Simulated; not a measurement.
All-electron atom: Fm49+ in [Kr] 4d10 4f5. Calculated with a radial shooting solver on a logarithmic mesh with Libxc functionals: scalar-relativistic Kohn-Sham, SCAN, spin-polarised, spherical densities, finite nucleus; open shells are filled with parallel spins first (spin-orbit coupling, left out, can overturn this in heavy ions); meta-GGA in the generalised Kohn-Sham scheme; Fermi nuclear charge, rms radius 5.89 fm (estimated from 0.836 A^(1/3) + 0.57 fm).

Unscreened Slater integrals over Kohn-Sham orbitals (hartree). They are taken over the spin-up orbitals.

\begin{tabular}{lr}
integral & value \\ \hline
F0(4f,4f) & 3.3629 \\
F2(4f,4f) & 1.8061 \\
F4(4f,4f) & 1.1853 \\
F6(4f,4f) & 0.86947 \\
F0(4f,4d) & 3.1882 \\
F2(4f,4d) & 1.5866 \\
F4(4f,4d) & 1.0297 \\
G1(4f,4d) & 1.5977 \\
G3(4f,4d) & 1.1128 \\
G5(4f,4d) & 0.82091 \\
F0(4f,4p) & 3.1999 \\
F2(4f,4p) & 1.6140 \\
G2(4f,4p) & 1.2669 \\
G4(4f,4p) & 0.93451 \\
F0(4f,4s) & 3.3267 \\
G3(4f,4s) & 1.1932 \\
F0(4d,4d) & 3.0940 \\
F2(4d,4d) & 1.5749 \\
F4(4d,4d) & 1.0720 \\
F0(4d,4p) & 3.1007 \\
F2(4d,4p) & 1.5860 \\
G1(4d,4p) & 1.9787 \\
G3(4d,4p) & 1.2654 \\
F0(4d,4s) & 3.2043 \\
G2(4d,4s) & 1.5928 \\
F0(4p,4p) & 3.1161 \\
F2(4p,4p) & 1.6190 \\
F0(4p,4s) & 3.2185 \\
G1(4p,4s) & 2.1356 \\
F0(4s,4s) & 3.3376 \\
\end{tabular}

Derived for the open shells (J is the average intra-shell exchange parameter used in DFT+U). 4f: F4/F2 = 0.656, F6/F2 = 0.481, J = (286 F2 + 195 F4 + 250 F6)/6435 = 0.1500 hartree.

The run behind this needed 0.22 s (wall time) on one thread (processor not recorded).
